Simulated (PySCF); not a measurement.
H$_{3}$Al, charge +1, doublet, geometry from GFN2-xTB (such geometries of metal compounds can be far from the true shape) (a state made from the parent by changing its charge; the spin is typed, not shown lowest).

Here is a job for PySCF.
```python
from pyscf import gto, scf, solvent

mol = gto.Mole()
mol.atom = '''
    Al    0.000000   -0.000000    0.000000
    H     0.647277   -0.460584    1.392704
    H    -0.321872    1.548855   -0.261108
    H    -0.325404   -1.088270   -1.131596
'''
mol.basis = '6-31g*'
mol.charge = 1
mol.spin = 1
mol.verbose = 4
mol.build()

mf = scf.UHF(mol)
mf = mf.PCM()
mf.with_solvent.method = 'IEF-PCM'
mf.with_solvent.eps = 46.826
mf.with_solvent.lebedev_order = 41
mf.kernel()
```

Question: Estimate the Mulliken (on the basis functions themselves) charges in atom order that HF/6-31G*, IEF-PCM(dimethylsulfoxide) (PySCF) returns for this input. The three hydrogens are equivalent in this trigonal planar geometry, but the SCF solution breaks that symmetry, so any order of the hydrogens' charges counts as right.

Answer: Al1 0.88, H2 -0.08, H3 -0.08, H4 0.28 (which hydrogen differs from the other two is arbitrary)

Question: Give the HOMO energy at the level HF/6-31G*, IEF-PCM(dimethylsulfoxide).

Answer: -12.10 eV

These values belong to the state on which the SCF converged, which isn't shown to be the lowest.
